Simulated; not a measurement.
Spin states of CsF, started from a rough parent molecule geometry. Each multiplicity (1, 3) was relaxed separately from this start (or a copy with other small noise):

```xyz
2

Cs    -0.6052    -0.5179    -0.8317
F      0.6052     0.5179     0.8317
```

Charge 0. Energies are electronic, without zero-point terms. Runs at multiplicity 5 are not shown (unconverged, doubtful or too high), so this orders the listed states alone. The multiplicity alone is fixed; the spatial state is the one that the search reached.

Results with CAM-B3LYP/def2-TZVP with def2 ECPs (unrestricted):

```csv
state,ΔE (kcal/mol),<S²>,point group,bonding,Hessian
singlet,0.0,0.00,C∞v,same bonds,minimum
triplet,118.1,2.00,C∞v,separated Cs + F (closest contact Cs···F 4.7 Å),shallow minimum of a very loose contact (lowest mode 10 cm⁻¹)
```

- singlet: Distances (Å): Cs1–F2 2.397.
- triplet: Shortest distance (Å): Cs1···F2 4.69.

Spin–orbit coupling is left out, which matters for heavy atoms.
triplet: Which piece holds the spin is not read from the run.
triplet: Distances between the pieces and their soft modes are only loosely converged.
